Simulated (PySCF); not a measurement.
Molecule: `C=CC[Se]C`, C4H8Se.

Mapped SMILES: `[CH2:1]=[CH:2][CH2:3][Se:4][CH3:5]`. Each H is labelled by its parent atom. Ha(C1) is cis to C3; Hb(C1) is trans to C3.

Geometry PBE0-D3(BJ)/def2-SVP throughout; GIAO in PySCF 2.14, gas phase, one conformer, non-relativistic; equivalent atoms averaged; basis pcSseg-1.

**Question.** How do the absolute shieldings σ depend on the functional? (a selection of nuclei; ppm; last column core-seconds on shared hosts with different chips, so compare them loosely; the GGAs took longer than the global hybrids here, which isn't the general rule, and the cause wasn't traced)

**Answer.** 
| functional | kind | C2 | C1 | C3 | C5 | Se4 | Hb(C1) | Ha(C1) | H(C3) | H(C5) | core-s |
| --- | --- | --- | --- | --- | --- | --- | --- | --- | --- | --- | --- |
| HF | Hartree–Fock | 46.4 | 67.9 | 160.6 | 182.5 | 1889.5 | 26.39 | 26.57 | 29.11 | 30.07 | 7.2 |
| LDA | LDA | 34.3 | 55.0 | 138.1 | 168.7 | 1576.0 | 25.52 | 25.73 | 27.89 | 29.16 | 18 |
| PBE | GGA | 39.8 | 60.5 | 139.2 | 167.2 | 1587.9 | 25.98 | 26.21 | 28.32 | 29.52 | 22 |
| BLYP | GGA | 34.0 | 56.8 | 133.0 | 161.4 | 1517.2 | 26.28 | 26.50 | 28.50 | 29.66 | 21 |
| BP86 | GGA | 39.5 | 60.1 | 138.8 | 166.4 | 1581.4 | 26.05 | 26.28 | 28.38 | 29.57 | 22 |
| OPBE | GGA | 51.5 | 69.3 | 147.1 | 172.1 | 1637.5 | 25.89 | 26.17 | 28.35 | 29.56 | 21 |
| KT2 | GGA | 51.4 | 71.2 | 143.8 | 170.9 | 1650.0 | 26.12 | 26.34 | 28.26 | 29.48 | 20 |
| KT3 | GGA | 52.3 | 72.1 | 143.4 | 169.1 | 1614.8 | 26.27 | 26.52 | 28.45 | 29.63 | 20 |
| B97-D | GGA | 43.2 | 63.9 | 138.3 | 164.6 | 1551.2 | 26.28 | 26.51 | 28.52 | 29.66 | 20 |
| B3LYP | global hybrid | 35.6 | 57.9 | 139.6 | 166.6 | 1601.7 | 26.22 | 26.42 | 28.59 | 29.71 | 13 |
| PBE0 | global hybrid | 41.7 | 61.9 | 146.7 | 172.9 | 1686.8 | 25.96 | 26.18 | 28.48 | 29.63 | 13 |
| mPW1PW91 | global hybrid | 40.9 | 61.0 | 145.9 | 171.7 | 1675.8 | 26.02 | 26.24 | 28.53 | 29.67 | 13 |
| WP04 | global hybrid | 31.0 | 51.8 | 132.4 | 156.9 | 1458.4 | 26.56 | 26.77 | 28.88 | 29.92 | 13 |
| B97-2 | global hybrid | 44.4 | 64.3 | 145.9 | 171.1 | 1656.2 | 26.13 | 26.35 | 28.58 | 29.70 | 14 |
| BHandHLYP | global hybrid | 38.6 | 60.6 | 147.9 | 173.1 | 1713.1 | 26.22 | 26.40 | 28.74 | 29.81 | 14 |
| CAM-B3LYP | range-separated hybrid | 35.4 | 57.8 | 145.6 | 171.9 | 1638.6 | 26.08 | 26.27 | 28.65 | 29.72 | 18 |
| wB97X-D | range-separated hybrid | 40.2 | 60.9 | 149.0 | 174.0 | 1671.9 | 26.06 | 26.26 | 28.72 | 29.79 | 18 |
| LC-wPBE | range-separated hybrid | 40.8 | 60.1 | 156.2 | 180.0 | 1710.4 | 25.87 | 26.07 | 28.77 | 29.81 | 26 |

**Question.** Which nucleus among those listed moves most, in ppm?

**Answer.** Se4 (selenium bonded to 2 C): from 1458.4 ppm with WP04 to 1889.5 ppm with HF. The smallest spread is 0.90 ppm, at H(C5). Proton shifts span only some 12 ppm, so a few tenths of a ppm matter as much there as several ppm in carbon.

Relativistic effects, spin–orbit coupling among them, are left out; they matter for Se and for the light atoms bonded to it.
